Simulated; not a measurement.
Results of a calculation; reference values are marked as such.
Np LXIX, configuration [Ar] 3d7 (the NIST ground configuration). Code: a radial shooting solver on a logarithmic mesh with Libxc functionals. Model: non-relativistic Kohn-Sham, TPSS, spin-polarised, spherical densities, point nucleus; open shells are filled with parallel spins first (spin-orbit coupling, left out, can overturn this in heavy ions); meta-GGA in the generalised Kohn-Sham scheme; relativity is left out, which matters for an element this heavy.

Radial electron density D(r) = 4 pi r^2 rho(r):

```
   r/bohr * D(r) (the largest magnitude, 162, reaches the edge; | marks zero)
0.0006021 |*
0.0007472 |*
0.0009274 | *
 0.001151 |  *
  0.00144 |   *
 0.001787 |     *
 0.002218 |       *
 0.002775 |          *
 0.003444 |              *
 0.004274 |                   *
 0.005305 |                         *
 0.006637 |                               *
 0.008237 |                                    *
  0.01022 |                                       *
  0.01269 |                                        *
  0.01587 |                                      *
   0.0197 |                                    *
  0.02445 |                                     *
  0.03035 |                                          *
  0.03796 |                                                  *
  0.04712 |                                                      *
  0.05848 |                                                   *
  0.07316 |                                          *
   0.0908 |                                     *
   0.1127 |                                       *
   0.1399 |                                       *
    0.175 |                            *
   0.2172 |             *
   0.2695 |   *
   0.3345 |*
   0.4185 *
   0.5194 *
```

D(r) has 3 maxima, at r = 0.0121, 0.0483, 0.127 bohr, and minima at 0.0212, 0.0930 bohr, inside which lie 1.94, 11.66 electrons.

Timing: the run behind this took 0.09 s of wall time on one thread (processor not recorded).
